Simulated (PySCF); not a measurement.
CH5ClFNSi. Atoms are numbered in the order given.

```xyz
10

N     -1.4128    -1.2535     0.2089
Si    -0.3677    -0.0210    -0.3552
Cl    -0.4950     1.8020     0.6880
C      1.4363    -0.5351    -0.1022
F      1.7179    -1.6897    -0.8202
H     -2.3831    -1.2878    -0.0877
H     -1.2894    -1.6764     1.1238
H     -0.7085     0.2540    -1.7699
H      1.6388    -0.7116     0.9710
H      2.1146     0.2744    -0.4272
```
Charge 0, spin multiplicity 1.

Coordinates come from a B3LYP-D3(BJ)/def2-SVP optimisation. The structure was generated by enumeration; whether it is a known compound was not checked. Other conformers were not sampled.

Method: B3LYP/def2-TZVP in PySCF.

ESP charges are fitted to the potential on shells at 1.4 to 2.0 van der Waals radii. Atomic charges (e):

| atom | ESP fit | Mulliken | Löwdin | IAO | meta-Löwdin |
|---|---|---|---|---|---|
| N1 | -0.95 | -0.60 | -0.24 | -0.84 | -0.72 |
| Si2 | 0.53 | 0.55 | -0.08 | 1.09 | 0.93 |
| Cl3 | -0.25 | -0.29 | 0.16 | -0.37 | ___ |
| C4 | 0.05 | -0.05 | -0.45 | -0.25 | ___ |
| F5 | -0.22 | -0.25 | 0.07 | -0.33 | ___ |
| H6 | 0.39 | 0.24 | 0.16 | 0.28 | ___ |
| H7 | 0.39 | 0.23 | 0.16 | 0.27 | ___ |
| H8 | -0.05 | -0.04 | -0.03 | -0.14 | -0.11 |
| H9 | 0.08 | 0.10 | 0.12 | 0.15 | 0.12 |
| H10 | 0.04 | 0.11 | 0.12 | 0.15 | 0.12 |

Fill in the missing entries. (An estimate is asked for; the answer gives what the named calculation found.)


- Cl3, meta-Löwdin: -0.35
- C4, meta-Löwdin: -0.16
- F5, meta-Löwdin: -0.32
- H6, meta-Löwdin: 0.24
- H7, meta-Löwdin: 0.24

Computed Mayer and Wiberg (Löwdin basis) orders of the bonds:
```
bond     Mayer  Wiberg
-------  -----  ------
N1–Si2    1.19    1.58
Si2–Cl3   1.09    1.71
Si2–C4    0.96    1.12
C4–F5     0.94    1.65
N1–H6     0.92    0.95
N1–H7     0.92    0.95
Si2–H8    0.95    0.91
C4–H9     0.94    0.89
C4–H10    0.94    0.89
```
